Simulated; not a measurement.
Species: C$_{2}$H$_{10}$Si$_{2}$, net charge 0, singlet state. 
Structure (B3LYP-D3(BJ)/def2-TZVP minimum search):
SMILES: [SiH3]CC[SiH3]
```xyz
14

Si     2.1730    -0.4399    -0.6001
C      0.3460     0.0043    -0.6891
C     -0.3460    -0.0043     0.6891
Si    -2.1730     0.4399     0.6001
H      2.8857     0.5271     0.2714
H      2.7985    -0.4196    -1.9456
H      2.3350    -1.7960    -0.0196
H      0.2507     0.9895    -1.1562
H     -0.1491    -0.6974    -1.3675
H     -0.2507    -0.9895     1.1562
H      0.1491     0.6974     1.3675
H     -2.3350     1.7960     0.0196
H     -2.7985     0.4196     1.9456
H     -2.8857    -0.5271    -0.2714
```
Charge 0, spin multiplicity 1.

Basis-set convergence of Hartree-Fock and CCSD correlation energies (hartree) with the program. Cores are frozen in the correlated levels unless marked. No spin-orbit coupling. Non-relativistic.

```
basis        functions       E(HF)  E(corr, CCSD)
-----------  ---------  ----------  -------------
cc-pV(D+d)Z        124  -659.42937       -0.57692
cc-pV(T+d)Z        278  -659.47805       -0.68264
cc-pV(Q+d)Z        538  -659.49043       -0.71492
```

Extrapolating the two largest sets (X = 3 and 4) as X^-3: E(corr) = (64·(-0.71492) - 27·(-0.68264))/37 = -0.7385 Eh, an estimate of the basis-set limit. The largest set recovers 96.8 % of it, the smallest 78.1 %.
